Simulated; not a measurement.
This geometry of C2H6AlCl + H2 (12 atoms, charge 0, multiplicity 1) is a first-order saddle point.

All numbers below come from RKS PBE/cc-pVDZ.

```xyz
12
Properties=species:S:1:pos:R:3
Al -0.047 -0.251 0.020
C 0.037 -0.156 2.169
H -0.726 -0.534 2.880
H 1.048 -0.385 2.563
H -0.100 0.950 2.167
C 1.703 -0.089 -0.844
H 2.453 -0.742 -0.352
H 1.645 -0.375 -1.914
H 2.070 0.957 -0.795
Cl -1.851 0.726 -0.643
H -0.478 -1.924 0.396
H -0.326 -1.321 1.288
```

Which two structures does it join? (They come from a converged band through this point; their orientation in space is the band's.)

Bonds broken: Al1–C2, H11–H12. Bonds formed: Al1–H11, C2–H12. C2H6AlCl + H2 becomes CH4 + CH4AlCl.

Image 0:

```xyz
12
Properties=species:S:1:pos:R:3
Al 0.076 0.101 0.325
C 0.040 0.307 2.281
H -0.898 -0.087 2.723
H 0.900 -0.192 2.775
H 0.093 1.386 2.546
C 1.677 -0.045 -0.812
H 2.209 -1.003 -0.630
H 1.430 0.011 -1.891
H 2.400 0.767 -0.582
Cl -1.834 0.289 -0.692
H -0.656 -2.259 0.250
H -0.009 -2.420 0.642
```

Image 6:

```xyz
12
Properties=species:S:1:pos:R:3
Al -0.261 -0.577 -0.514
C 0.132 -0.252 2.410
H -0.366 -0.317 3.396
H 1.187 0.056 2.529
H -0.412 0.507 1.810
C 1.629 -0.135 -0.820
H 2.314 -0.863 -0.337
H 1.841 -0.154 -1.912
H 1.877 0.885 -0.458
Cl -1.715 1.006 -0.781
H -0.885 -2.040 -0.334
H 0.087 -1.259 1.946
```

How far does it lie above each of them?

1.07 eV above the first and 1.36 eV above the second. This is the barrier of this one path; another mechanism may lie lower. The orbitals stay closed-shell, which can raise the energy where a bond breaks towards radicals; this wasn't checked here.

Run time: 2.8 min on 2 threads of AMD EPYC 7R13 Processor (Zen 3), with other jobs on the host, peak memory 0.18 GiB.
